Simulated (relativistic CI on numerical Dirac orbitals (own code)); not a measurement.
Calculated levels, Lr II

These numbers are calculated, not measured: Dirac-Coulomb-Breit CI, orbitals from a KLI potential per configuration, model QED (radiative potential, 1s self-energy scaled to tabulated hydrogen-like ionisation energies), valence Slater integrals scaled by 0.85, P86 correlation energy added to each configuration (own radial code, finite nucleus).

CI space (outside the closed core [Rn]): 5f14 7s2, 5f14 7s 6d, 5f14 6d2, 5f14 7s 7p, 5f14 7p2, 5f14 7s 7d, 5f14 6d 7p, 5f14 7s 8s, 5f14 6d 7d, 5f14 7s 8p, 5f14 7d2, 5f14 6d 6f, 5f14 7s 9s, 5f13 7s 6d2, 5f14 6f2, 5f14 7s 6f. Levels of other configurations are missing.

```
No.  Configuration  Term  J  E (eV)    %  Next component (%)  jj configuration (%)
  1       5f14 7s2    1S  0  0.0000   96       2 5f14 7p2 1S           closed (96)
  2     5f14 7s 6d    3D  1  2.5008  100                            7s 6d3/2 (100)
  3     5f14 7s 6d    3D  2  2.6034   94                5 1D         7s 6d3/2 (80)
  4     5f14 7s 6d    3D  3  2.8743  100                            7s 6d5/2 (100)
  5     5f14 7s 7p   3P°  0  3.2148   98    1 5f14 6d 7p 3P°         7s 7p1/2 (98)
  6     5f14 7s 6d    1D  2  3.4441   84       8 5f14 6d2 1D         7s 6d5/2 (74)
  7     5f14 7s 7p   3P°  1  3.5581   88               9 1P°         7s 7p1/2 (87)
  8     5f14 7s 7p   3P°  2  4.8133   98    1 5f14 6d 7p 3P°         7s 7p3/2 (98)
  9       5f14 6d2    3F  2  5.5836   97                3 1D          6d3/2^2 (81)
 10     5f14 7s 7p   1P°  1  5.5897   69   17 5f14 6d 7p 1P°         7s 7p3/2 (76)
 11       5f14 6d2    3F  3  5.8030  100                         6d3/2 6d5/2 (100)
 12       5f14 6d2    3F  4  6.0556   97                3 1G          6d5/2^2 (65)
 13       5f14 6d2    3P  0  6.1311   78                9 1S          6d3/2^2 (77)
 14     5f14 6d 7p   3F°  2  6.1638   74              21 1D°      6d3/2 7p1/2 (98)
 15       5f14 6d2    3P  2  6.3995   55               35 1D      6d3/2 6d5/2 (79)
 16       5f14 6d2    3P  1  6.4055   96       4 5f14 7p2 3P      6d3/2 6d5/2 (96)
 17       5f14 6d2    1D  2  6.8364   49               43 3P          6d5/2^2 (91)
 18       5f14 6d2    1G  4  6.8527   97                3 3F      6d3/2 6d5/2 (65)
 19     5f14 6d 7p   3F°  3  6.9925   84              11 3D°      6d5/2 7p1/2 (76)
 20     5f14 6d 7p   1D°  2  7.0943   33              31 3P°      6d5/2 7p1/2 (89)
 21     5f14 6d 7p   3D°  1  7.1607   80               8 3P°      6d3/2 7p1/2 (70)
 22       5f14 6d2    1S  0  7.4491   56               17 3P          6d5/2^2 (70)
 23     5f14 6d 7p   3D°  2  7.6379   59              24 1D°      6d3/2 7p3/2 (90)
 24     5f14 6d 7p   3D°  3  7.9687   69              14 3F°      6d3/2 7p3/2 (54)
 25     5f14 6d 7p   3F°  4  7.9768   99   1 5f13 7s 6d2 3F°      6d5/2 7p3/2 (99)
 26     5f14 6d 7p   3P°  1  8.0025   80              13 3D°      6d3/2 7p3/2 (85)
 27     5f14 6d 7p   3P°  0  8.0243   97   1 5f13 7s 6d2 3P°      6d3/2 7p3/2 (97)
 28     5f14 7s 8s    3S  1  8.0453   99       1 5f14 7p2 3P            7s 8s (99)
 29     5f14 6d 7p   3P°  2  8.2660   65              20 1D°      6d5/2 7p3/2 (89)
 30     5f14 7s 8s    1S  0  8.4576   84       8 5f14 7p2 3P            7s 8s (84)
```

Energies count from the lowest computed level; ° marks odd parity. Filled j subshells are mostly left out of the jj labels.

The mean weight of the leading LS term, summed over parents, in these 30 levels is 83 %, and that of the leading jj configuration (from the same eigenvectors) 85 %.

Correlation outside the listed configurations is missing or only estimated: errors of thousands of cm⁻¹ between configurations and terms are usual at this charge. Rates and lifetimes follow the computed energies and can be off by large factors. The fine structure of a lone outer electron comes out too small, for d and f at times inverted, and misplaced configurations move strength between like terms.

LS names give the leading component of a level, which can be under half, so a name can repeat, a term be missing and a line seem to break the LS rules.

Run time: the run behind this took 4.6 s of wall time on one thread (processor not recorded).
